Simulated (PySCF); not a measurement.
Cl$_{3}$Sb, charge -1, doublet, geometry from GFN2-xTB (a state made from the parent by changing its charge; the spin is typed, not shown lowest) (core potentials on Sb). Base run: PySCF with DF-M062X/def2-TZVPD.

The PySCF input:
```python
from pyscf import gto, scf, dft
import numpy

mol = gto.M(
    atom='''
Sb   -0.00854345   -0.39662549    0.03006418
Cl   -2.64892774   -0.33781226    0.04450074
Cl    0.04268112    1.98144961   -0.15019373
Cl    2.63187698   -0.45376087    0.01550045
''',
    basis='def2-tzvpd',
    ecp={'Sb': 'def2-tzvpd'},
    charge=-1,
    spin=1,
    verbose=4,
)
print('smallest overlap eigenvalue', numpy.linalg.eigvalsh(mol.intor('int1e_ovlp'))[0])

mf = dft.UKS(mol)
mf.xc = 'm062x'
mf = mf.density_fit(auxbasis='def2-universal-jkfit')
mf.kernel()
mf.analyze()
```

Variants of this job, named by their change:

```tsv
change	ΔE vs base (mEh)	basis functions	orbitals kept	SCF cycles	outcome
base	0.000	194	194	15	converged
remove_linear_dep_ threshold = 1e-3	0.072	194	193	15	converged
remove_linear_dep_ threshold = 1e-4	0.000	194	194	15	converged
remove_linear_dep_ threshold = 1e-8	0.000	194	194	15	converged
remove_linear_dep_ threshold = 1e-2	-	194	-	50	not converged
cart = on	-5.148	222	222	15	converged
remove_linear_dep_ threshold = 1e-5	0.000	194	194	15	converged
remove_linear_dep_ threshold = 1e-6	0.000	194	194	15	converged
```

Open shells are given as the SCF converged; they aren't shown to be the lowest states, and a large step between rows can be another state.
